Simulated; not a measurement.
Geometry optimisation, RHF/def2-SVP.

Input:

```yaml
crystal:
  periodic: [false, false, false]
  atoms:
    - { symbol: F, position_ang: [-1.9005, -1.3566, 0.6372] }
    - { symbol: C, position_ang: [-0.6629, -1.1507, 1.0913] }
    - { symbol: Al, position_ang: [0.4868, -0.5741, -0.4202] }
    - { symbol: F, position_ang: [1.0639, -1.7599, -1.6723] }
    - { symbol: Al, position_ang: [0.6579, 1.8391, -0.9659] }
    - { symbol: F, position_ang: [-0.0688, 3.0744, 0.1679] }
    - { symbol: H, position_ang: [-0.6218, -0.3704, 1.8896] }
    - { symbol: H, position_ang: [1.28504, -1.09557, 0.78913] }
    - { symbol: H, position_ang: [1.3859, 2.3431, -2.2451] }
basis:
  gaussian: { orbitals: def2-SVP }
hamiltonian:
  xc: hf
relax:
  f_tol: 0.02
  max_steps: 50
```

Run as:

```bash
$ dft run input.yaml --threads 2 --pin off --max-ram 3072MiB --backend cpu --events-out ev --progress --plain --runs-dir out
```

Task: Where does it end, and by what steps?

Result: The run ended unconverged. The force dipped under the threshold on the way, but the program's further checks kept it going. After 49 steps the energy has fallen by 5.848 eV; H9 moved furthest, 2.02 Å. Parted: Al3–Al5 (2.48 → 3.44 Å). Joined: C2–Al5 (3.86 → 1.97 Å).

```json
{"step": "0", "energy less start (eV)": "0.0000", "largest force component (eV/Å)": "4.964", "accepted": "yes"}
{"step": "2", "energy less start (eV)": "-3.1278", "largest force component (eV/Å)": "3.286", "accepted": "yes"}
{"step": "4", "energy less start (eV)": "-3.5615", "largest force component (eV/Å)": "0.600", "accepted": "yes"}
{"step": "6", "energy less start (eV)": "-3.6369", "largest force component (eV/Å)": "0.439", "accepted": "yes"}
{"step": "8", "energy less start (eV)": "-3.6566", "largest force component (eV/Å)": "0.354", "accepted": "yes"}
{"step": "10", "energy less start (eV)": "-3.6777", "largest force component (eV/Å)": "0.277", "accepted": "yes"}
{"step": "12", "energy less start (eV)": "-3.6918", "largest force component (eV/Å)": "0.818", "accepted": "yes"}
{"step": "14", "energy less start (eV)": "-3.7019", "largest force component (eV/Å)": "0.162", "accepted": "no"}
{"step": "16", "energy less start (eV)": "-3.7055", "largest force component (eV/Å)": "0.194", "accepted": "yes"}
{"step": "18", "energy less start (eV)": "-3.7089", "largest force component (eV/Å)": "0.216", "accepted": "yes"}
{"step": "20", "energy less start (eV)": "-3.7101", "largest force component (eV/Å)": "0.018", "accepted": "yes"}
{"step": "22", "energy less start (eV)": "-3.7165", "largest force component (eV/Å)": "0.539", "accepted": "yes"}
{"step": "24", "energy less start (eV)": "-4.0719", "largest force component (eV/Å)": "1.550", "accepted": "yes"}
{"step": "26", "energy less start (eV)": "-5.2893", "largest force component (eV/Å)": "1.595", "accepted": "yes"}
{"step": "28", "energy less start (eV)": "-5.6620", "largest force component (eV/Å)": "1.566", "accepted": "yes"}
{"step": "30", "energy less start (eV)": "-5.7529", "largest force component (eV/Å)": "0.157", "accepted": "yes"}
{"step": "32", "energy less start (eV)": "-5.7655", "largest force component (eV/Å)": "0.255", "accepted": "yes"}
{"step": "34", "energy less start (eV)": "-5.7790", "largest force component (eV/Å)": "0.113", "accepted": "yes"}
{"step": "36", "energy less start (eV)": "-5.7820", "largest force component (eV/Å)": "0.080", "accepted": "yes"}
{"step": "38", "energy less start (eV)": "-5.7839", "largest force component (eV/Å)": "0.028", "accepted": "yes"}
{"step": "40", "energy less start (eV)": "-5.7875", "largest force component (eV/Å)": "0.137", "accepted": "yes"}
{"step": "42", "energy less start (eV)": "-5.7916", "largest force component (eV/Å)": "0.350", "accepted": "yes"}
{"step": "44", "energy less start (eV)": "-5.8178", "largest force component (eV/Å)": "0.248", "accepted": "yes"}
{"step": "46", "energy less start (eV)": "-5.8318", "largest force component (eV/Å)": "0.249", "accepted": "yes"}
{"step": "48", "energy less start (eV)": "-5.8388", "largest force component (eV/Å)": "0.450", "accepted": "no"}
{"step": "49", "energy less start (eV)": "-5.8479", "largest force component (eV/Å)": "0.030", "accepted": "yes"}
```

```xyz
9
Properties=species:S:1:pos:R:3
F -1.446 -0.498 -0.845
C -0.438 -0.088 0.043
Al 1.019 -1.411 0.071
F 1.017 -2.656 -1.012
Al -0.101 1.816 -0.327
F 0.738 2.629 0.846
H -0.866 -0.108 1.057
H 2.226 -1.307 1.066
H -0.523 2.574 -1.628
```

Time of the run: 41 s on 2 threads of Intel(R) Xeon(R) 6975P-C (Granite Rapids) (shared host), peak memory 0.23 GiB.
